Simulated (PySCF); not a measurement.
**Correlation energy of Po(4+) (polonium, charge +4)**

Starting occupation: [Xe] 4f14 5d10 6s2. All numbers are calculated (PySCF 2.14, X2C-1e with screened-nucleus spin-orbit coupling, Gaussian nucleus, in x2c-SVPall-2c). Frozen: [Kr] 4d10 4f14; 20 electrons correlated; the 22 highest virtual spinors left out.

MP2 pair energies summed by pair of shells (mhartree):

```csv
pair,energy,share (%)
5d3/2-5d5/2,-94.30,26.4
5d5/2-5d5/2,-68.70,19.2
5d5/2-6s1/2,-53.21,14.9
5d3/2-6s1/2,-36.68,10.3
5d3/2-5d3/2,-31.18,8.7
6s1/2-6s1/2,-19.28,5.4
5d5/2-5p3/2,-9.18,2.6
5p3/2-5p3/2,-8.81,2.5
5p1/2-5p3/2,-7.84,2.2
5d3/2-5p3/2,-5.85,1.6
5d5/2-5s1/2,-4.14,1.2
5d5/2-5p1/2,-4.01,1.1
5p3/2-6s1/2,-2.63,0.7
5d3/2-5p1/2,-2.60,0.7
5d3/2-5s1/2,-2.60,0.7
5p1/2-5p1/2,-1.79,0.5
5p3/2-5s1/2,-1.35,0.4
5s1/2-5s1/2,-0.99,0.3
5p1/2-6s1/2,-0.87,0.2
5p1/2-5s1/2,-0.63,0.2
5s1/2-6s1/2,-0.62,0.2
```

Total MP2 correlation energy: -357.27 mhartree.

This basis was not built for core-valence correlation, so the inner-shell part is incomplete.
